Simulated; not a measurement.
Neutral roentgenium, 111 electrons, occupied as [Rn] 5f14 6d9 7s2 (a chosen configuration; the ground configuration is not known). Method: Dirac Kohn-Sham, Wu-Cohen GGA, spin-unpolarised, spherical densities, point nucleus; open shells are shared between the two j in proportion to 2j + 1; computed with a radial shooting solver on a logarithmic mesh with Libxc functionals.

Unscreened Slater integrals over Kohn-Sham orbitals (cm^-1). Large and small components are both included. Empty in this configuration: 7p1/2.

integral          value
F0(6d5/2,6d5/2)  105140
F2(6d5/2,6d5/2)   54538
F4(6d5/2,6d5/2)   36037
F0(6d5/2,7s1/2)   88076
G2(6d5/2,7s1/2)   33621
F0(6d5/2,6d3/2)  109700
F2(6d5/2,6d3/2)   56902
G2(6d5/2,6d3/2)   56553
G4(6d5/2,6d3/2)   37506
F0(6d5/2,6p3/2)  123090
F2(6d5/2,6p3/2)   59228
G1(6d5/2,6p3/2)   67143
G3(6d5/2,6p3/2)   41963
F0(6d5/2,7p1/2)   71281
G3(6d5/2,7p1/2)   16039
F0(7s1/2,7s1/2)   79004
F0(7s1/2,6d3/2)   90408
G2(7s1/2,6d3/2)   29948
F0(7s1/2,6p3/2)   96336
G1(7s1/2,6p3/2)   13843
F0(7s1/2,7p1/2)   66636
G1(7s1/2,7p1/2)   41470
F0(6d3/2,6d3/2)  114910
F2(6d3/2,6d3/2)   60183
F0(6d3/2,6p3/2)  130740
F2(6d3/2,6p3/2)   65781
G1(6d3/2,6p3/2)   78741
G3(6d3/2,6p3/2)   49172
F0(6d3/2,7p1/2)   72478
G1(6d3/2,7p1/2)   19614
F0(6p3/2,6p3/2)  156340
F2(6p3/2,6p3/2)   85524
F0(6p3/2,7p1/2)   75327
G2(6p3/2,7p1/2)  4966.0
F0(7p1/2,7p1/2)   58774

The calculation behind this took 0.38 s (wall time) on one thread (processor not recorded).
